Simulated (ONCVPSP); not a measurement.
How hard is this Ba (Z = 56) ONCV potential?

```json
{"Element": "barium (Ba)", "Generator": "ONCVPSP 4.0.1", "Type": "optimised norm-conserving Vanderbilt (ONCV)", "Functional": "LDA (Perdew-Wang 92)", "Relativity": "scalar-relativistic", "Frozen core": "[Xe]", "Valence charge": "2", "Reference configuration": "6s2", "Partial waves": "6s: rc 3.95 bohr, ncon 4, nbas 6, qcut 1.5 1/bohr, 1 projector; p scattering state at 0.09 Ha: rc 3.65 bohr, ncon 4, nbas 7, qcut 1.8 1/bohr, 2 projectors, debl 1.1 Ha; d scattering state at 0.12 Ha: rc 3.65 bohr, ncon 4, nbas 7, qcut 2.5 1/bohr, 2 projectors, debl 0.4 Ha", "Local potential": "polynomial inside 2.70 bohr (lpopt 2, dvloc0 0 Ha)", "Core correction": "polynomial model core, fcfact 0.35"}
```

In the p channel the program set the typed energies aside and used 0.050, 1.150 Ha. In the d channel the program set the typed energies aside and used -0.078, 0.322 Ha.

**Question.** For each optimised wave give the share of its norm inside rc, the residual kinetic energy above qcut (Ha) and the cutoffs (Ha) for errors of 10, 1, 0.1 and 0.01 mHa per electron.

**Answer.**

```csv
wave,norm inside rc,residual KE,10 mHa,1 mHa,0.1 mHa,0.01 mHa
6s,0.348,1.8e-03,0.6,1.5,3.3,4.2
p projector 1,0.250,7.0e-03,0.8,9.0,11.6,17.0
p projector 2,0.207,1.8e-01,12.9,16.0,20.6,32.7
d projector 1,0.612,4.2e-03,2.7,6.0,12.1,14.5
d projector 2,0.263,1.1e-02,3.2,4.4,8.8,14.2
```

The occupied waves need 1.5 Ha and 3.3 Ha for 1 and 0.1 mHa. The cutoffs count occupied waves only; projector 2 of the p channel, the hardest unoccupied one, needs 16 Ha at the loose tolerance. Note: no bound ghost flagged; GHOST(+) flagged for p at 35.1 eV, p at 241.0 eV, p at 508.6 eV. 3 of 4 tests not solved or not reliable.

Cost: the ONCVPSP run behind this needed 3.5 s (wall time) on one thread (processor not recorded).
